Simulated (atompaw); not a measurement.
## What one change does to a pseudopotential (americium (Am), PAW (atompaw))

- Element: Am (Z = 95)
- Generator: atompaw 4.2.0.5
- Type: PAW
- Functional: LDA (PW92)
- Relativity: scalar-relativistic
- Frozen core: [Xe] 4f14 5d10
- Valence charge: 17
- Reference configuration: 5f7 6s2 6p6 6d0 7s0.5 7p0 (charge +1.5)
- Partial waves: 6s (bound); 7s (bound); 6p (bound); 7p (bound, empty); 6d (bound, empty); 6d channel at 0.45 Ry; 5f (bound); 5f channel at 0.95 Ry
- Local potential: troulliermartins scheme with l = 4 at -0.5 Ry, radius 2.70 bohr
- Core correction: smooth core density matched at 1.65 bohr
- Augmentation charge: sinc compensation charge, radius 3.00 bohr; PAW radius 3.00 bohr; waves and projectors: bloechl

Change: waves 6s (bound): rc 2.45 bohr; 7s (bound): rc 3.00 bohr; 6p (bound): rc 2.65 bohr; 7p (bound): rc 2.80 bohr; 6d (bound): rc 3.00 bohr; 6d channel at 0.45 Ry: rc 3.00 bohr; 5f (bound): rc 1.85 bohr; 5f channel at 0.95 Ry: rc 1.85 bohr; augmentation sinc compensation charge, radius 3.00 bohr; PAW radius 3.00 bohr; waves and projectors: custom polynom vanderbiltortho.

Cutoffs: the cutoffs (Ry, on a coarse ladder) from which the occupation-weighted sum of valence levels, in a spherical-Bessel basis at the reference potential, stays within 10 and 1 mRy of its value at 400 Ry; they do not see the model core or the augmentation charge, which bear on the density cutoff.

**Question.** What does the change do?

**Answer.** The potential gets harder (35 Ry and 40 Ry → 55 Ry and 90 Ry); the range in which the d phases agree widens (upper end 2.5 → at the end of the scan); neither file shows a bound ghost.

| quantity | base | changed |
| --- | --- | --- |
| cutoff, loose | 35 Ry | 55 Ry |
| cutoff, tight | 40 Ry | 90 Ry |
| loose cutoff by channel (10 mRy a level) | s 12 Ry, p 15 Ry, f 25 Ry | s 8 Ry, p 10 Ry, f 35 Ry |
| bound ghosts | none | none |
| s: phases at 3.01 bohr within 0.05 rad from the reference energy up to (Ry; the scan ends near 5) | 1.5 | 1.6 |
| p: phases at 3.01 bohr within 0.05 rad from the reference energy up to (Ry; the scan ends near 5) | 3.4 | 4.2 |
| d: phases at 3.01 bohr within 0.05 rad from the reference energy up to (Ry; the scan ends near 5) | 2.5 | to the end of the scan |
| f: phases at 3.01 bohr within 0.05 rad from the reference energy up to (Ry; the scan ends near 5) | 4.5 | to the end of the scan |
| lowest overlap eigenvalue by channel | s 0.42, p 0.62, d 0.70, f 1.00 | s 0.53, p 0.81, d 0.91, f 0.98 |

 The cutoffs see the waves, projectors and local potential, not the compensation charge or the core.

Time and hardware: of two timed runs behind this, the shorter needed 9.1 s of wall time and the longer 9.4 s, on one thread (processor not recorded).
